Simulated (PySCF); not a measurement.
Isomers of C4H5Br side by side.

PySCF, B3LYP/def2-SVPD, density fitting, gas phase; each molecule at its own PBE0-D3(BJ)/def2-SVP geometry, one conformer. Singlet excitations by full TDDFT with frozen cores, triplets by Tamm–Dancoff TDDFT and ionisation energies by ΔSCF, from the lowest of the holes tried. 

Torsions of the conformers computed, which needn't be the lowest (atom-mapped SMILES):
- `[CH2:1]=[CH:2][C:3](=[CH2:4])[Br:5]`: C1–C2–C3–C4 180°
- `[CH2:1]=[CH:2]/[CH:3]=[CH:4]/[Br:5]`: C1–C2–C3–C4 180°
- `[CH2:1]=[CH:2]/[CH:3]=[CH:4]\[Br:5]`: C1–C2–C3–C4 180°

Reference: `BrC=C1CC1`, with HOMO energy -6.85 eV, LUMO energy -0.53 eV, lowest singlet excitation 5.52 eV, lowest triplet excitation 4.06 eV, mean polarisability 72.5 au, dipole moment 2.06 D and vertical ionisation energy 9.09 eV.

Changes against it:

| molecule | Δ electronic energy (kcal/mol) | Δ HOMO energy (eV) | Δ LUMO energy (eV) | Δ lowest singlet excitation (eV) | Δ lowest triplet excitation (eV) | Δ mean polarisability (au) | Δ dipole moment (D) | Δ vertical ionisation energy (eV) |
| --- | --- | --- | --- | --- | --- | --- | --- | --- |
| C=C/C=C/Br | -18.0 | +0.31 | -0.93 | -0.36 | -1.07 | +9.0 | -0.65 | -0.49 |
| Br[C@]12C[C@H]1C2 | +11.2 | +0.03 | +0.16 | -0.18 | +0.75 | -6.3 | -0.67 | -0.06 |
| C[C@H]1C=C1Br | +16.5 | -0.08 | +0.03 | -0.03 | -0.04 | -2.3 | -0.98 | +0.05 |
| C=C/C=C\Br | -18.0 | +0.26 | -0.99 | -0.47 | -1.09 | +6.3 | -0.65 | -0.42 |

Rows whose labels were lost:

| row | Δ electronic energy (kcal/mol) | Δ HOMO energy (eV) | Δ LUMO energy (eV) | Δ lowest singlet excitation (eV) | Δ lowest triplet excitation (eV) | Δ mean polarisability (au) | Δ dipole moment (D) | Δ vertical ionisation energy (eV) |
| --- | --- | --- | --- | --- | --- | --- | --- | --- |
| P | +0.5 | -0.77 | -0.68 | -0.20 | +0.52 | -1.0 | -0.13 | +0.84 |
| Q | +1.9 | -0.48 | -0.75 | -0.48 | -0.04 | -0.7 | -0.19 | +0.44 |
| R | -16.9 | -0.01 | -1.03 | -0.30 | -0.95 | +2.5 | -0.58 | -0.13 |

**Question.** Which row belongs to which of `C#C[C@H](C)Br`, `C=CC(=C)Br` and `C=C1C[C@H]1Br`?

**Answer.** P = `C#C[C@H](C)Br`, Q = `C=C1C[C@H]1Br` and R = `C=CC(=C)Br`. P and Q are told apart most clearly by the lowest triplet excitation (+0.52 against -0.04 eV); P and R are told apart most clearly by the electronic energy (+0.5 against -16.9 kcal/mol); Q and R are told apart most clearly by the electronic energy (+1.9 against -16.9 kcal/mol).

Time and hardware: 8 timed runs behind this (TDDFT B3LYP/def2-SVPD; inputs of 10 atoms) took 44 s to 3.3 min of wall time each (median 68 s), on one thread (processor not recorded).
